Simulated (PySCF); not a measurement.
C₂H₈FInO, singlet, geometry from GFN2-xTB (such geometries of metal compounds can be far from the true shape) (core potentials on In). Base run: DF-PBE0/def2-SV(P) run with PySCF.

The PySCF input:
```python
from pyscf import gto, scf, dft

mol = gto.M(
    atom='''
In    0.148218   -0.884993    0.078226
H    -0.040011   -1.314719    1.692154
H     1.335880   -1.324618   -1.026784
F    -1.544408   -0.361333   -0.780216
C     0.613048    2.034485   -1.014024
O     0.568556    1.468361    0.282366
C    -0.447983    2.042118    1.082712
H     0.844607    3.103129   -0.949761
H     1.404285    1.516276   -1.558020
H    -0.338507    1.890885   -1.536526
H    -1.432977    1.898759    0.626288
H    -0.255925    3.111047    1.225034
H    -0.419201    1.529395    2.045423
''',
    basis='def2-sv(p)',
    ecp={'In': 'def2-sv(p)'},
    charge=0,
    spin=0,
    verbose=4,
    max_memory=1800,
)

mf = dft.RKS(mol)
mf.xc = 'pbe0'
mf = mf.density_fit(auxbasis='def2-universal-jkfit')
mf.kernel()
```

The job was repeated with other settings on one machine. Differences are taken from the largest basis of the def2 family in the series, which isn't the basis-set limit (def2-TZVPP: -7.994 eV). The cheapest run took very roughly 10 core-seconds.

```
setting     basis functions  cost, times the cheapest (rough)  difference in HOMO energy (eV)
----------  ---------------  --------------------------------  ------------------------------
def2-SV(P)               98                                 1                           0.145
def2-SVP                122                                 1                           0.169
def2-TZVP               222                                 2                           0.000
def2-TZVPP              286                                 4                       reference
```

Times come from a shared machine, hold the start-up and are rough.
